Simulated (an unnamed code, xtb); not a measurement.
One start, two levels: TaF5 (intended: SMILES [F][Ta]([F])([F])([F])[F]), all coordinates scaled by 0.88.

```xyz
6

Ta     0.0015     0.0008    -0.0034
F      0.8515     1.3222    -0.1788
F     -0.8487    -1.3169     0.1824
F     -1.1137     0.8202     0.7999
F     -0.1052    -0.1531    -1.5916
F      1.2147    -0.6733     0.7914
```
Charge 0, spin multiplicity 1.

With GFN2-xTB as run in xtb 6.7.1 the first stationary point (minimum) lies 325.9 kJ/mol below the start; the intended bonds are there; point group D3h.

Question: What does PBE0/def2-TZVP with def2 ECPs, restricted (unnamed code) give from the same start?

Answer: The same connectivity: the first stationary point (minimum) lies 1084.8 kJ/mol below the start; the intended bonds are there; point group D3h.
Distances (Å): Ta1–F2 1.876, Ta1–F3 1.876, Ta1–F4 1.846, Ta1–F5 1.846, Ta1–F6 1.846; angles (°): F2–Ta1–F3 180.0, F2–Ta1–F4 90.0, F2–Ta1–F5 90.0, F2–Ta1–F6 90.0, F3–Ta1–F4 90.0, F3–Ta1–F5 90.0, F3–Ta1–F6 90.0, F4–Ta1–F5 120.0, F4–Ta1–F6 120.0, F5–Ta1–F6 120.0. Spin–orbit coupling is left out, which matters for heavy atoms. Bonds are judged by distance (1.2 times the sum of covalent radii, 1.32 for bridging hydrogen, 1.5 where pieces are held stiffly; atoms across a flat four-ring of two O, N, S or halogen bridges, and doubly bridged s-block atoms, are not joined).
